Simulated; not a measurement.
A set of 12 reactions (ligand exchange), with CCSD(T)/CBS values in kJ/mol:

```
                                                                     reaction      ΔE
                                             `CB(N)S` + HBr → `CB(N)Br` + H₂S   -25.2
                               `BC[SiH2]Cl` + `C=C=N` → `BC[SiH2]N=C=C` + HCl    31.2
                          `C[S][In]([F])[F]` + HI → `[F][In]([F])[I]` + CH₃SH   -54.6
                   `C[NH][AlH][O][SiH3]` + HCl → `C[NH][AlH][Cl]` + `O[SiH3]`    -6.5
                              `SB(Cl)Br` + `O[SiH3]` → `[SiH3]OB(Cl)Br` + H₂S   -64.1
                          `[BH2][AlH2]` + `C/C=C/S` → `C/C=C\[S][AlH2]` + BH₃  -144.5
                               `[CH3][Ge][Cl]` + NH₃ → `[CH3][Ge][NH2]` + HCl    52.2
                 `C[SiH2][AlH][CH2]Cl` + HCl → `Cl[CH2][AlH][Cl]` + `C[SiH3]`  -164.6
`Cl[SiH2]S[SiH2]Cl` + `N[Si](F)(F)Cl` → `F[Si](F)(Cl)N[SiH2]Cl` + `S[SiH2]Cl`     0.9
       `NC#C[O][GeH3]` + `N[SiH2][SiH3]` → `[SiH3][SiH2][NH][GeH3]` + `NC#CO`    20.5
                                `CC[SiH](Cl)OC` + H₂S → `CO[SiH](S)Cl` + `CC`   -55.5
                      `O=C=C=C[SiH3]` + `OC(F)F` → `FC(F)O[SiH3]` + `C=C=C=O`   -80.0
```

Calculated with an electronic-structure code (gas phase, PBE0-D4/def2-TZVP geometries, no zero-point term in ΔE). CCSD(T)/CBS is the MP2 limit (def2-TZVPP, def2-QZVPP) plus CCSD(T) − MP2 in def2-TZVPP, frozen cores. This one scheme is used for every species. Double bonds are as drawn, so ΔE can hold a change between cis and trans. DFT in def2-TZVPP. B3LYP here is the variant with VWN-RPA as its local correlation; programs differ in this. def2 core potentials past Kr. For Br, Ge, I, In outer-core shells are correlated without core-valence functions, which leaves a few kJ/mol of doubt a bond. Scalar relativity is left out up to krypton. Each species was taken in one conformer, which may not be the lowest. Close contacts that the SMILES don't draw, and that count in the energies: Cl···Al 2.46 Å in `C[SiH2][AlH][CH2]Cl`; Al···Cl 2.46 Å in `Cl[CH2][AlH][Cl]`.

Give the mean, mean absolute and largest difference (level minus CCSD(T)/CBS, kJ/mol) for: PBE-D4, PBE0-D4, B3LYP-D4, ωB97X-V, ωB97M-V, PBE, r2SCAN, B3LYP, HF/def2-TZVPP, MP2/def2-TZVPP, CCSD/def2-TZVPP, HF/def2-QZVPP, MP2/def2-QZVPP, CCSD/CBS(def2). (Best estimate.)

The calculation gave: 
| level | mean | mean absolute | largest |
| --- | --- | --- | --- |
| PBE-D4 | 6.4 | 8.0 | 19.2 |
| PBE0-D4 | 3.7 | 5.2 | 12.2 |
| B3LYP-D4 | 1.9 | 3.5 | 10.0 |
| ωB97X-V | 0.9 | 1.9 | 5.2 |
| ωB97M-V | -0.1 | 2.3 | -5.5 |
| PBE | 6.5 | 8.8 | 17.5 |
| r2SCAN | 1.4 | 3.2 | 5.8 |
| B3LYP | 2.0 | 5.2 | 22.8 |
| HF/def2-TZVPP | -4.7 | 11.7 | -26.0 |
| MP2/def2-TZVPP | -2.0 | 3.7 | -15.3 |
| CCSD/def2-TZVPP | 0.0 | 3.4 | 9.3 |
| HF/def2-QZVPP | -5.0 | 12.4 | -26.7 |
| MP2/def2-QZVPP | -2.4 | 4.0 | -17.1 |
| CCSD/CBS(def2) | -0.5 | 2.1 | 5.9 |

The largest T1 diagnostic in the set is 0.018, for `C=C=C=O` (customary mark 0.02).

CCSD(T)/CBS is a level of theory with its own doubt, and the functionals carry their triple-zeta basis error, so these figures describe this set and don't rank the functionals.

Wall times of runs on species here (2 to 15 atoms): PBE-D4/def2-TZVPP single point (42 runs), 0.2 to 16 s each on 2 to 4 threads, plus one NVIDIA H100 GPU for 2 of the runs; B3LYP-D4/def2-TZVPP single point (42 runs), 0.25 to 15 s each on 2 to 4 threads, plus one NVIDIA H100 GPU for 2 of the runs; wB97X-V/def2-TZVPP single point (42 runs), 0.45 to 51 s each on 2 to 4 threads, plus one NVIDIA H100 GPU for 2 of the runs; CCSD(T)/def2-QZVPP single point (14 runs), 0.95 s to 4.8 min each on 2 to 4 threads, plus one NVIDIA H100 GPU for 4 of the runs; PBE0-D4/def2-TZVP relaxation (42 runs), 0.6 s to 2.4 min each on 2 to 4 threads, plus one NVIDIA H100 GPU for 4 of the runs; PBE0-D4/def2-TZVP vibrational analysis (34 runs), 1.5 s to 4.2 min each on 2 to 4 threads, plus one NVIDIA H100 GPU for 2 of the runs. They ran on various AMD EPYC, Arm Neoverse and Intel Xeon processors (where recorded). Some hosts and some GPUs were shared, and the program was a development build.
